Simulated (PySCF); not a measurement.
**Heteronuclear NMR**

Atom-mapped SMILES (the numbers label the heavy atoms): `[CH2:1]=[CH:2][SiH2:3][Si@@:4]([CH3:5])([PH2:6])[CH:7]=[O:8]` (H(Xn): hydrogen on atom n). Ha(C1) is cis to Si3; Ha(Si3) is pro-R; Hb(Si3) is pro-S; Hb(C1) is trans to Si3.

Calculated, not measured (PySCF 2.14.0 with density-fitted response routines): shieldings: GIAO PBE0/pcSseg-1, GFN2-xTB structure. Single conformer, gas phase, rapidly exchanging positions averaged, non-relativistic.

(1) What are the 31P shifts?

(2) Where does 29Si resonate?

(3) Where does 17O resonate?

Results:

(1) 
```csv
atoms,environment,σ (ppm),δ (ppm)
P6,"phosphorus bonded to Si, 2 H",620.4,-243.9
```

Shieldings were converted by a linear fit to measured shifts: 31P (scatter 18.1 ppm rms vs H3PO4, solution or neat liquid). A few per cent of atoms miss by over 2 rms, more outside the fitted compound classes.

On a 600 MHz spectrometer 31P resonates near 242.9 MHz, so 1 ppm is 242.9 Hz.

(2) 
```tsv
atoms	environment	σ (ppm)	δ (ppm)
Si4	silicon bonded to 2 C, P, Si	373.6	-27.1
Si3	silicon bonded to C, Si, 2 H	418.9	-64.3
```

Shieldings were converted by a linear fit to measured shifts: 29Si (scatter 8.9 ppm rms, 25.8 ppm with the 6 outliers that the fit left out vs TMS, solution or neat liquid). Occasional misses reach two or three times the rms, and more in compound classes unlike the fitted ones.

On a 400 MHz spectrometer 29Si resonates near 79.5 MHz, so 1 ppm is 79.5 Hz.

(3) 
```
atoms      environment  σ (ppm)  δ (ppm)
   O8  carbonyl oxygen   -598.1    811.5
```

Shieldings were converted by a linear fit to measured shifts: 17O (scatter 10.7 ppm rms, 12.2 ppm with the 3 outliers that the fit left out vs liquid water, solution or neat liquid). Occasional misses reach two or three times the rms, and more in compound classes unlike the fitted ones.

On a 300 MHz spectrometer 17O resonates near 40.7 MHz, so 1 ppm is 40.7 Hz.

Cost: the PBE0/pcSseg-1 NMR shielding run behind this (19 atoms in its input) took 90 s of wall time on one thread of Arm Neoverse N1, with a peak memory of 0.94 GiB. The host was shared, so the time is rough.
